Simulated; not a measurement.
Results of a calculation; reference values are marked as such.
Task: Db+, 104 electrons, occupied as [Rn] 5f14 6d2 7s2. Code: a radial shooting solver on a logarithmic mesh with Libxc functionals. Model: Dirac Kohn-Sham, PBE, spin-unpolarised, spherical densities, finite nucleus; open shells are shared between the two j in proportion to 2j + 1; Fermi nuclear charge, rms radius 5.96 fm (estimated from 0.836 A^(1/3) + 0.57 fm). Some entries of the table are withheld. Estimate them.

orbital,occ.,eigenvalue (hartree),<r^2> (bohr^2)
1s1/2,2,(1),0.0001759
2s1/2,2,-1166.583,0.002528
2p1/2,2,-1132.755,0.001673
2p3/2,4,-854.5089,0.002825
3s1/2,2,-306.7131,0.01652
3p1/2,2,-290.5965,0.01457
3p3/2,4,-224.3243,0.02056
3d3/2,4,-199.0563,0.01516
3d5/2,6,-186.8586,0.01671
4s1/2,2,-84.30085,0.07477
4p1/2,2,-76.62019,0.07317
4p3/2,4,-58.24144,0.09801
4d3/2,4,(2),0.09431
4d5/2,6,(3),0.1016
4f5/2,6,-27.18797,0.08959
4f7/2,8,-26.28644,0.09290
5s1/2,2,-20.42577,0.2983
5p1/2,2,-17.13894,0.3140
5p3/2,4,-12.17368,0.4206
5d3/2,4,-7.37576,0.4943
5d5/2,6,-6.65234,0.5361
6s1/2,2,-3.37736,1.384
6p1/2,2,(4),1.669
6p3/2,4,(5),2.475
5f5/2,6,-1.23854,0.9393
5f7/2,8,-1.11597,0.9989
7s1/2,2,-0.49112,(6)
6d3/2,0.8,-0.42180,(7)
6d5/2,1.2,-0.37232,(8)

Result: 
(1) 1s1/2 eigenvalue (hartree): -5919.721
(2) 4d3/2 eigenvalue (hartree): -46.20124
(3) 4d5/2 eigenvalue (hartree): -43.04425
(4) 6p1/2 eigenvalue (hartree): -2.33181
(5) 6p3/2 eigenvalue (hartree): -1.49509
(6) 7s1/2 <r^2> (bohr^2): 9.486
(7) 6d3/2 <r^2> (bohr^2): 5.665
(8) 6d5/2 <r^2> (bohr^2): 6.549

Timing: the calculation behind this needed 0.2 s (wall time) on one thread (processor not recorded).
